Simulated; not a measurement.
# Calibrating BHLYP-D4/def2-TZVPP on Si-containing radicals

The atomisation energy (no zero-point term) in kJ/mol of 7 Si-containing radicals: x at BHLYP-D4/def2-TZVPP, y at CCSD(T)/CBS estimate. Shapes, held fixed at every level: PBE0-D4/def2-TZVP. Flexible molecules stand in one conformer, not always the lowest. Programs: an electronic-structure code.

| molecule | x (kJ/mol) | y (kJ/mol) |
| --- | --- | --- |
| SiH2(SiH2)(SiH3) | 2732 | 2743 |
| SiH(SiH3)2 | 2744 | 2755 |
| Si(OH)2(SiH3) | 2910 | 3021 |
| SiH(OH)2(SiH2) | 2922 | 3034 |
| Si2H5O2 (SMILES O[SiH2]O[SiH2]) | 3026 | ? |
| C2H5Cl2Si2 (SMILES C=C[SiH](Cl)[SiH]Cl) | 3774 | 3860 |
| Si(CH3)2(SH) | 3787 | 3856 |

Fit y = c + s·x to the known rows and predict y for Si2H5O2.


1. Means of the 6 rows: x = 3144.83, y = 3211.5.
2. Σ(Δx)² = 1244129, Σ(Δx·Δy) = 1282572, so the slope is 1282572/1244129 = 1.0309.
3. Intercept: 3211.5 − (1.0309) × 3144.83 = -30.5. The largest residual of the fit is 52.
4. Si2H5O2: -30.5 + 1.0309 × 3026 = 3089 kJ/mol.

CCSD(T)/CBS estimate gives 3126 kJ/mol, so the prediction is off by -37 kJ/mol, within the largest residual. Uncorrected, BHLYP-D4/def2-TZVPP misses Si2H5O2 by -100 kJ/mol, and the other rows by 67 on average. The line removes about 60 % of this miss. Left out in turn, the other rows are missed by 48 kJ/mol on average. Spin contamination: C2H5Cl2Si2 (⟨S²⟩ up to 0.79). Open shells run unrestricted. The CBS estimate extrapolates MP2 from def2-TZVPP and def2-QZVPP and adds CCSD(T) − MP2 in the triple-zeta set, cores frozen.

Timing: 21 timed runs behind this (inputs of 9 to 11 atoms) took 2.9 s to 4.8 min of wall time each (median 15 s), on 3 to 4 threads of Arm Neoverse V2 or Intel Xeon 6975P-C (where recorded), plus one NVIDIA H100 GPU for 3 of the runs. Some hosts and some GPUs were shared, so the times are rough. The program was a development build.
